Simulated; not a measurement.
Cost and result for the atomization energy of `C[SiH](F)SS` (10 atoms, 9 bonds).

```xyz
10

C     1.214   -0.639    0.423
Si    0.015   -0.176   -0.904
F     0.345    1.315   -1.385
S    -2.025   -0.277   -0.281
S    -1.911    0.933    1.391
H     2.238   -0.512    0.063
H     1.074   -0.013    1.305
H     1.072   -1.683    0.709
H     0.074   -1.062   -2.093
H    -2.094    2.114    0.772
```

Total charge 0; spin multiplicity 1. The structure was optimised at the PBE0-D4/def2-TZVP level. It is one conformer, not always the lowest. Program: an electronic-structure code. All runs use 4 threads of an AMD EPYC 7B13 on a shared host. Times are those of one run each, without the atoms' runs, and a repeat can differ threefold. Electronic energies, without spin–orbit coupling; frozen cores. CCSD(T)/CBS adds CCSD(T) − MP2 in def2-TZVPP to the MP2 limit, and its time is that of the two runs behind it. T1 = 0.012. HSE06 is the plane-wave form, built on full-range PBE exchange.

CCSD(T)/CBS is a level of theory with its own doubt, some kJ/mol a heavy atom from the limit and from the frozen cores, so smaller differences don't rank the functionals.

```
                           level  functions  wall time
 PBE-D4/def2-TZVPP (with forces)        258      2.4 s
              PBE0-D4/def2-TZVPP        258      3.2 s
             HSE06-D4/def2-TZVPP        258      3.4 s
                CCSD(T)/def2-SVP        107      4.1 s
           r2SCANh-D4/def2-TZVPP        258      4.6 s
               B2PLYP/def2-TZVPP        258      5.5 s
             PBE-QIDH/def2-TZVPP        258      5.5 s
              ωB97X-V/def2-TZVPP        258        7 s
               B97M-V/def2-TZVPP        258      7.5 s
ωB97M-V/def2-TZVPP (with forces)        258       10 s
                  MP2/def2-QZVPP        474       19 s
              CCSD(T)/def2-TZVPP        258      2 min
               CCSD(T)/CBS(def2)          –    2.3 min
```

(1) What atomization energy does each give, and how far from CCSD(T)/CBS? (An estimate is asked.)

Results:

(1) Computed: 
```tsv
level	atomization (kcal/mol)	difference from CCSD(T)/CBS	per bond
PBE-D4/def2-TZVPP (with forces)	844.4	9.9	1.1
PBE0-D4/def2-TZVPP	831.1	-3.4	-0.4
HSE06-D4/def2-TZVPP	831.7	-2.8	-0.3
CCSD(T)/def2-SVP	764.0	-70.5	-7.8
r2SCANh-D4/def2-TZVPP	831.1	-3.4	-0.4
B2PLYP/def2-TZVPP	819.0	-15.5	-1.7
PBE-QIDH/def2-TZVPP	825.4	-9.1	-1.0
ωB97X-V/def2-TZVPP	837.8	3.3	0.4
B97M-V/def2-TZVPP	840.1	5.6	0.6
ωB97M-V/def2-TZVPP (with forces)	838.2	3.7	0.4
MP2/def2-QZVPP	837.7	3.2	0.4
CCSD(T)/def2-TZVPP	807.8	-26.7	-3.0
CCSD(T)/CBS(def2)	834.5	0.0	0.0
```

At CCSD(T), def2-SVP lies −70.5 kcal/mol from the extrapolated value and def2-TZVPP −26.6 kcal/mol: correlation converges slowly with the basis, and small sets miss more of it in the bonded molecule than in its fragments. In def2-TZVPP, CCSD(T) changes the Hartree–Fock value by +202.4 kcal/mol (the triples alone add +13.2 kcal/mol) and MP2 changes it by +216.4 kcal/mol; breaking electron pairs costs correlation energy, which Hartree–Fock lacks. From r2SCAN to r2SCAN0 (25 % exact exchange), in def2-TZVPP and without D4, the atomization energy moves by −13.4 kcal/mol: exact exchange takes away binding that semilocal exchange gives to molecules.
